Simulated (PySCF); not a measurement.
**Computed properties of Si(F)2(Cl)(vinyl) (C2H3ClF2Si), SMILES F[Si](C=C)(Cl)F**

C2H3ClF2Si, SMILES C=C[Si](F)(F)Cl. Coordinates come from a B3LYP-D3(BJ)/def2-SVP optimisation. Other conformers were not sampled. All values are computed for the isolated molecule unless a solvent is named; none is compared with measurement here.

**Structure.** All 21 harmonic modes at B3LYP-D3(BJ)/def2-SVP (PySCF) are real, so it is a minimum. With heavy atoms numbered as in [CH2:1]=[CH:2][Si:3]([F:4])([F:5])[Cl:6], the shortest bond between them is C1–C2 at 1.340 Å and the longest Si3–Cl6 at 2.048 Å.

**Vibrations.** The strongest infrared lines (harmonic, unscaled, degenerate partners summed) lie at 730 cm⁻¹ (179 km/mol, Si 43 %, C 31 %, H 13 %, F 9 %), 900 cm⁻¹ (166 km/mol, F 49 %, Si 43 %), 959 cm⁻¹ (129 km/mol, F 48 %, Si 44 %). The softest mode is at 78 cm⁻¹ and the zero-point energy is 31.8 kcal/mol.

**Electronic structure.** HF/def2-TZVP (PySCF) places the frontier levels at -11.24 and 2.51 eV, a gap of 13.75 eV, and gives a dipole moment of 2.85 D and a mean polarisability of 53.0 bohr³. PBE/def2-TZVP (PySCF) at the same geometry gives -7.62 and -2.30 eV, so its gap is 8.43 eV narrower. An orbital gap is neither the optical nor the fundamental gap.

**Excitations.** TDA-CAM-B3LYP/def2-SVPD (PySCF) has S1 at 7.01 eV (177 nm, f = 0.023, weak); the most intense of the 10 singlets computed lies at 7.74 eV (f = 0.60). T1 (TDA) is at 4.18 eV, 2.83 eV under S1. TDA-PBE/def2-SVPD (PySCF) puts S1 at 6.09 eV. No vertical singlet excitation falls in the visible range (under 3.1 eV).

**NMR.** GIAO shifts at HF/pcSseg-1 (PySCF) (non-relativistic, atoms alike by connectivity averaged): ¹³C from 130.6 to 156.7 ppm against TMS; ¹H from 6.2 to 7.0 ppm against TMS; ²⁹Si at -38.4 ppm against TMS; ¹⁹F at -109.5 ppm against CFCl3. Without spin–orbit terms, shifts of atoms bonded to Cl or Br come out too high.

**Solvation.** SMD-B3LYP/6-31G* (PySCF) gives 0.5 kcal/mol in water, -2.6 kcal/mol in benzene, -3.3 kcal/mol in chlorobenzene (1 M in both phases, gas-phase geometry); of these solvents chlorobenzene holds the molecule best.
